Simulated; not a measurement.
Two structures, one formula

The two ends of one reaction step of CH$_{8}$N$_{2}$Si, closed shell (PBE0-D4/def2-TZVP).

A:

```json
{"atom": "Si1", "x (Å)": "-0.0645", "y (Å)": "0.5700", "z (Å)": "0.1072"}
{"atom": "H2", "x (Å)": "0.4388", "y (Å)": "-3.1864", "z (Å)": "-0.8291"}
{"atom": "C3", "x (Å)": "1.2265", "y (Å)": "0.4610", "z (Å)": "-0.9812"}
{"atom": "H4", "x (Å)": "0.7571", "y (Å)": "-2.5107", "z (Å)": "-0.7663"}
{"atom": "N5", "x (Å)": "-0.1639", "y (Å)": "1.6138", "z (Å)": "1.4348"}
{"atom": "N6", "x (Å)": "-1.4755", "y (Å)": "-0.3605", "z (Å)": "0.0687"}
{"atom": "H7", "x (Å)": "2.1906", "y (Å)": "0.9057", "z (Å)": "-0.7695"}
{"atom": "H8", "x (Å)": "1.1248", "y (Å)": "-0.0354", "z (Å)": "-1.9379"}
{"atom": "H9", "x (Å)": "-0.5906", "y (Å)": "1.3413", "z (Å)": "2.3039"}
{"atom": "H10", "x (Å)": "0.4634", "y (Å)": "2.3935", "z (Å)": "1.5322"}
{"atom": "H11", "x (Å)": "-2.3770", "y (Å)": "0.0071", "z (Å)": "0.3202"}
{"atom": "H12", "x (Å)": "-1.5298", "y (Å)": "-1.1995", "z (Å)": "-0.4828"}
```

B:

```
12
angstrom
Si -0.2555 0.4195 0.3660
H -0.7734 -3.2722 -1.3656
C 1.2319 0.0354 -0.6603
H 1.0946 -0.9381 -1.1311
N -0.0593 1.9270 1.1072
N -1.4572 -0.6153 0.4384
H 2.1371 0.0076 -0.0488
H 1.3783 0.7873 -1.4397
H -0.7489 2.3372 1.7136
H 0.7564 2.5036 0.9873
H -2.3058 -0.4940 0.9689
H -0.9982 -2.6982 -0.9357
```

Computed with an electronic-structure code (basis: def2-TZVPP); correlated methods freeze the cores. B3LYP uses VWN-RPA correlation.

(1) Which structure is lower at CCSD(T), and by how much? (To be estimated.)

The T1 diagnostic stays at or below 0.014.

Answers

(1) Computed: B, by 7.56 kcal/mol (electronic energy, against the other). By their contacts, A is a complex of CH₆N₂Si ([CH2][Si]([NH2])[NH2]) + H₂ and B is a complex of CH₆N₂Si ([CH3][Si]([NH])[NH2]) + H₂.

All methods give the same order:

```tsv
method	E(B) − E(A) (kcal/mol)
SPW92	-6.53
PBE-D4	-8.11
BLYP-D4	-8.57
r2SCAN-D4	-7.46
B97M-V	-7.20
PBE0-D4	-6.70
B3LYP-D4	-7.31
r2SCAN0-D4	-6.35
BHLYP-D4	-5.92
CAM-B3LYP-D4	-6.76
wB97X-V	-7.14
wB97M-V	-6.82
B2PLYP	-8.04
PBE-QIDH	-6.97
RPA on PBE	-8.46
HF	-4.78
MP2	-8.32
CCSD	-6.88
CCSD(T)	-7.56
```

Labels in which every atom is bracketed show which atoms are joined, not bond orders.

For scale, one of the runs: CCSD(T)/def2-TZVPP, 247 basis functions, launched by `dft run in.yaml --threads 4 --pin off --events-out ev --progress --plain --max-ram 9574MiB`. Hardware: 4 CPU threads of an Arm Neoverse V1, shared host. Wall time 110 s; peak host memory 5.1 GiB.
